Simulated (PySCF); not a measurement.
CF4, charge +1, doublet, geometry from GFN2-xTB (a state made from the parent by changing its charge; the spin is typed, not shown lowest); DF-MP2/def2-SVP in PySCF.

A correct input:

The PySCF input:
```python
from pyscf import gto, scf, mp

mol = gto.M(
    atom='''
F     0.02137483   -1.05306722   -0.80331463
C     0.00000000   -0.00000000   -0.00000000
F    -0.20172491    1.12121488   -0.67594829
F    -0.99596699   -0.07435725    0.87019687
F     1.17631706    0.00620959    0.60906605
''',
    basis='def2-svp',
    charge=1,
    spin=1,
    verbose=3,
)

mf = scf.UHF(mol)
mf = mf.density_fit(auxbasis='def2-universal-jkfit')
mf.kernel()

pt = mp.MP2(mf, frozen=5)
pt.kernel()
print('E(MP2) = %.10f' % pt.e_tot)
```

It converges to -435.54305 Eh.

Edit:
```diff
-pt = mp.MP2(mf, frozen=5)
-pt.kernel()
+pt = mp.MP2(mf)
+pt.kernel(5)
 print('E(MP2) = %.10f' % pt.e_tot)
```

Problem. What does the program do after this edit?

Solution. The core count was passed to kernel() in place of the constructor. The run ends without an error, but with the wrong result: -435.55408 Eh against -435.54305 Eh for the correct input (-6.92 kcal/mol). Signs: MP2 correlation energy -0.8676 Eh in place of -0.8566 Eh.

Edit:
```diff
-pt = mp.MP2(mf, frozen=5)
+pt = mp.MP2(mf, frozen=[1, 2, 3, 4, 5])
 pt.kernel()
```

Problem. What does the program do after this edit?

Solution. The frozen orbitals were listed from 1, but PySCF counts from 0. The run ends without an error, but with the wrong result: -435.48929 Eh against -435.54305 Eh for the correct input (33.74 kcal/mol). Signs: MP2 correlation energy -0.8028 Eh in place of -0.8566 Eh.

Edit:
```diff
-pt = mp.MP2(mf, frozen=5)
+pt = mf.MP2(frozen=5)
 pt.kernel()
```

Problem. What does the program do after this edit?

Solution. frozen was passed through mf.MP2(...) on a density-fitted mean field. The run ends without an error, but with the wrong result: -435.55408 Eh against -435.54305 Eh for the correct input (-6.92 kcal/mol). Signs: MP2 correlation energy -0.8676 Eh in place of -0.8566 Eh.
